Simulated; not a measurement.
Cu(NH3)(vinyl) (C₂H₆CuN). The state is a singlet with charge 0. Geometry PBE-D4/def2-SVP.

```xyz
10

Cu    0.460    0.061    0.206
N     2.352    0.339   -0.280
H     2.954    0.450    0.550
H     2.488    1.183   -0.856
H     2.737   -0.451   -0.820
C    -1.331   -0.200    0.680
C    -2.380   -0.337   -0.165
H    -1.593   -0.253    1.760
H    -2.268   -0.304   -1.265
H    -3.419   -0.488    0.191
```

**Question.** Estimate the orbital energies around the gap (eV) with HF/STO-3G, PBE-D4/def2-TZVP, BLYP-D4/def2-TZVP, r2SCAN-D4/def2-TZVP, PBE0-D4/def2-TZVPD.

**Answer.** 
| orbital | HF/STO-3G | PBE-D4/def2-TZVP | BLYP-D4/def2-TZVP | r2SCAN-D4/def2-TZVP | PBE0-D4/def2-TZVPD |
| --- | --- | --- | --- | --- | --- |
| HOMO−5 | -13.33 | -5.96 | -5.84 | -6.11 | -7.45 |
| HOMO−4 | -11.99 | -5.23 | -5.18 | -5.34 | -7.21 |
| HOMO−3 | -10.32 | -5.15 | -5.09 | -5.26 | -7.21 |
| HOMO−2 | -9.09 | -5.15 | -5.09 | -5.26 | -7.19 |
| HOMO−1 | -7.49 | -4.74 | -4.63 | -4.83 | -6.00 |
| HOMO | -1.98 | -4.54 | -4.48 | -4.58 | -5.63 |
| LUMO | 4.44 | -1.31 | -1.34 | -0.72 | -0.89 |
| LUMO+1 | 5.81 | -0.07 | 0.05 | 0.18 | 0.28 |
| LUMO+2 | 10.64 | 0.89 | 0.88 | 1.39 | 0.38 |
| LUMO+3 | 13.27 | 1.02 | 0.98 | 1.70 | 1.20 |
| LUMO+4 | 14.04 | 1.04 | 1.00 | 1.91 | 1.23 |
| LUMO+5 | 14.99 | 1.26 | 1.28 | 1.92 | 1.58 |

Run times: 5 timed runs behind this (inputs of 10 atoms) took 0.35 to 3.5 s of wall time each (median 2.1 s), on 4 threads of Arm Neoverse V1. Among them: BLYP-D4/def2-TZVP single point, 1.8 s; PBE-D4/def2-TZVP single point, 2.1 s; PBE0-D4/def2-TZVPD single point, 3 s; r2SCAN-D4/def2-TZVP single point, 3.5 s. Each time covers all that its run computed. The hosts were shared with other jobs. The program was a development build.
